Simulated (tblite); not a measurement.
Compound: C4H11NSi3.
Geometry (GFN2-xTB, Å), atoms numbered from 1 in this order:
```
atom  x, y, z in Å
N1     0.1842   -1.6710   -2.6386
C2    -0.4229   -1.4990   -1.6787
C3    -1.1334   -1.2481   -0.4885
Si4   -2.0997    0.4278   -0.4049
C5    -1.2255    0.7410    1.2704
Si6   -0.0540   -0.7645    1.0548
C7     1.7401   -0.3572    0.6142
Si8    2.0236    1.1430   -0.5258
H9    -1.7782   -2.1032   -0.2842
H10   -1.7305    1.3589   -1.4668
H11   -3.5514    0.2377   -0.3503
H12   -1.8917    0.6471    2.1241
H13   -0.7368    1.7060    1.3652
H14   -0.1418   -1.7823    2.1158
H15    2.1725   -1.2337    0.1320
H16    2.3023   -0.2089    1.5356
H17    1.5646    2.3560    0.1650
H18    1.3034    0.9879   -1.7850
H19    3.4653    1.2717   -0.7617
```

Computed values, GFN2-xTB/tblite, gas phase, harmonic and unscaled. This tight-binding method is rough: wavenumbers can miss measured ones by several per cent, in bad cases by 10 to 20. Modes of hydrogen on silicon can be 10 to 20 % off. One conformer, not necessarily the lowest.

Harmonic wavenumbers (cm⁻¹): 43.6, 64.1, 77.3, 120.8, 137.3, 152.7, 185.2, 243.9, 338.2, 425.0, 448.7, 460.0, 491.6, 493.9, 518.6, 544.6, 584.4, 599.5, 648.5, 651.6, 683.6, 689.2, 713.1, 737.9, 760.3, 772.0, 789.5, 792.4, 804.9, 845.9, 925.8, 961.6, 1021.3, 1070.4, 1084.4, 1137.9, 1177.6, 1447.3, 1457.9, 2180.5, 2210.6, 2240.5, 2247.0, 2293.9, 2308.1, 2369.6, 2960.4, 2978.0, 2986.2, 3011.3, 3024.6.

A = 1356, B = 1022, C = 819.9 MHz; mass 157.020 u (most abundant isotopes); point group C1, symmetry number 1.

Problem. What is the zero-point energy?

Solution. Half the sum of the wavenumbers: 27957 cm⁻¹ = 79.93 kcal/mol.

Problem. Entropy at 298.15 K, 1 bar (ideal gas, RRHO, classical rotation)?

Solution. Translation 41.09, rotation 30.03, vibration 36.91: S = 108.0 cal/(mol K).

Problem. And Cp and H(298.15 K) − H(0)?

Solution. Cp = 47.57 cal/(mol K), of which vibrations give 39.62 (their classical limit is 51 R = 101.3); H(298.15 K) − H(0) = 8.21 kcal/mol without the zero-point energy, 5.84 from vibrations.

Problem. How do the functions run with temperature in this model?

Solution. 
```csv
T (K),S (cal/(mol K)),Cp (cal/(mol K)),H − H(0) (kcal/mol),G − H(0) (kcal/mol),ln q(vib)
50,61.1,14.8,0.54,-2.52,0.69
100,73.3,21.0,1.44,-5.90,2.25
373.15,119.6,55.7,12.10,-32.54,11.19
500,137.4,65.9,19.85,-48.86,15.32
750,166.9,79.1,38.12,-87.04,22.92
1000,190.9,87.6,59.02,-131.85,29.72
```

q(vib) and H(0) count from the zero-point level.

Problem. Which modes carry the vibrational entropy at 298.15 K?

Solution. 43.6 cm⁻¹: 5.09; 64.1 cm⁻¹: 4.33; 77.3 cm⁻¹: 3.96; 120.8 cm⁻¹: 3.09; 137.3 cm⁻¹: 2.84; 152.7 cm⁻¹: 2.64 cal/(mol K); the other 45 give 14.97 together.

Problem. Blend soft modes into free rotors: weight 1/[1 + (100 cm⁻¹/ν̃)⁴] for the oscillator and the rest for a rotor with moment μB/(μ + B), μ = h/(8π²ν), B = 10⁻⁴⁴ kg m². What vibrational entropy results?

Solution. 33.83 cal/(mol K) in place of 36.91, which changes −T·S at 298.15 K by +0.92 kcal/mol.

Problem. What must be added to the electronic energy to get the Gibbs energy at 298.15 K and 1 bar?

Solution. ZPE + [H(298.15 K) − H(0)] − T·S = 79.93 + 8.21 − 32.21 = 55.93 kcal/mol.

Hindered rotation and anharmonicity are outside this model. Other conformers, if any are populated, would add a mixing term that is left out. The structure is chiral; the term R ln 2 for an equal mix with its mirror image is left out.

On Intel Xeon at 2.50 GHz, one thread (shared host), this took 3.6 s. This covers the Hessian and the dipole derivatives.
